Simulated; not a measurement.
Input (wB97X-V/def2-TZVPD):

Input:
```yaml
crystal:
  periodic: [false, false, false]
  atoms:
    - {symbol: C, position_ang: [2.51186797, -0.12735371, -0.05880408]}
    - {symbol: C, position_ang: [1.24252377, -0.62490462, -0.24331661]}
    - {symbol: C, position_ang: [0.05490202, 0.09973862, -0.26364289]}
    - {symbol: C, position_ang: [0.03245308, 1.58648397, -0.08260448]}
    - {symbol: C, position_ang: [-1.26243907, -0.59891946, -0.40760622]}
    - {symbol: C, position_ang: [-2.13209740, -0.51794123, 0.85691998]}
    - {symbol: H, position_ang: [3.36991370, -0.78427967, -0.06388438]}
    - {symbol: H, position_ang: [2.70121967, 0.92568520, 0.09801163]}
    - {symbol: H, position_ang: [1.14962538, -1.69893746, -0.38302201]}
    - {symbol: H, position_ang: [-0.87945505, 2.01909121, -0.49824947]}
    - {symbol: H, position_ang: [0.88508514, 2.06766787, -0.56416724]}
    - {symbol: H, position_ang: [0.06608162, 1.86391263, 0.97743068]}
    - {symbol: H, position_ang: [-1.82085651, -0.15316831, -1.24038312]}
    - {symbol: H, position_ang: [-1.09688099, -1.64743921, -0.66496648]}
    - {symbol: H, position_ang: [-2.34734572, 0.51776127, 1.12504362]}
    - {symbol: H, position_ang: [-1.62562662, -0.98470748, 1.70366115]}
    - {symbol: H, position_ang: [-3.08502291, -1.02820737, 0.70485157]}
basis:
  gaussian:
    orbitals: def2-TZVPD
hamiltonian:
  xc: {name: wB97X-V}
magnetization: {spin_polarized: true, initial_magnetization: 1}
output: {forces: true}
```

Output:

```
Functional definition: wB97X-V
integrals: 0.39 GiB planned
1605 factors; their error is unknown
integrals: 0.44 GiB planned
658 factors; integrals over basis functions are off by at most 5.7e-6 eV
0.55 GiB of the device are held for the grids
2.34 GiB of device memory are held for the factors and their scratch space
mean field: 3.75 GiB planned
mean field evaluation 1: about -6394.6975 eV, gradient 3.5e1 eV
mean field evaluation 2: about -6398.2232 eV, gradient 2.3e1 eV
mean field evaluation 4: about -6400.7211 eV, gradient 1.4e0 eV
mean field evaluation 8: about -6400.7538 eV, gradient 8.4e-2 eV
mean field evaluation 16: about -6400.7022 eV, gradient 1.1e-3 eV
mean field -6400.70216116 eV, -235.2214658710 hartree, gradient 2.9e-5 eV, S^2 0.789906; 0 other end points of the search recorded, 0 dependent functions left out
the calculation of the forces begins
reference -6400.70215886 eV, -235.2214657862 hartree; 24, 23 occupied and 297, 298 virtual orbitals, 1605 factors
Total energy: -6400.70215886 eV, -235.2214657862 hartree
Atom 0 at     2.511868    -0.127354    -0.058804 Å, force    -0.045057     0.037593    -0.005378 eV/Å
Atom 1 at     1.242524    -0.624905    -0.243317 Å, force     0.004971    -0.042768    -0.002653 eV/Å
Atom 2 at     0.054902     0.099739    -0.263643 Å, force     0.036419     0.042368     0.028670 eV/Å
Atom 3 at     0.032453     1.586484    -0.082604 Å, force     0.013101     0.027615     0.032034 eV/Å
Atom 4 at    -1.262439    -0.598919    -0.407606 Å, force    -0.117679    -0.015209     0.051681 eV/Å
Atom 5 at    -2.132097    -0.517941     0.856920 Å, force     0.077081    -0.002612    -0.081326 eV/Å
Atom 6 at     3.369914    -0.784280    -0.063884 Å, force     0.079278    -0.081773    -0.001641 eV/Å
Atom 7 at     2.701220     0.925685     0.098012 Å, force     0.007147     0.121414     0.018795 eV/Å
Atom 8 at     1.149625    -1.698937    -0.383022 Å, force    -0.005745    -0.109686    -0.015002 eV/Å
Atom 9 at    -0.879455     2.019091    -0.498249 Å, force    -0.082415     0.026649    -0.043460 eV/Å
Atom 10 at     0.885085     2.067668    -0.564167 Å, force     0.066656     0.029271    -0.050792 eV/Å
Atom 11 at     0.066082     1.863913     0.977431 Å, force     0.003190    -0.000996     0.075757 eV/Å
Atom 12 at    -1.820857    -0.153168    -1.240383 Å, force    -0.022802     0.036472    -0.059140 eV/Å
Atom 13 at    -1.096881    -1.647439    -0.664966 Å, force     0.018573    -0.090013    -0.020486 eV/Å
Atom 14 at    -2.347346     0.517761     1.125044 Å, force    -0.013544     0.098098     0.017512 eV/Å
Atom 15 at    -1.625627    -0.984707     1.703661 Å, force     0.043420    -0.040529     0.069523 eV/Å
Atom 16 at    -3.085023    -1.028207     0.704852 Å, force    -0.062592    -0.035893    -0.014095 eV/Å
Dipole moment:    -0.149614     0.039501     0.010449 e Å
```

It need not be the lowest isomer of its formula.
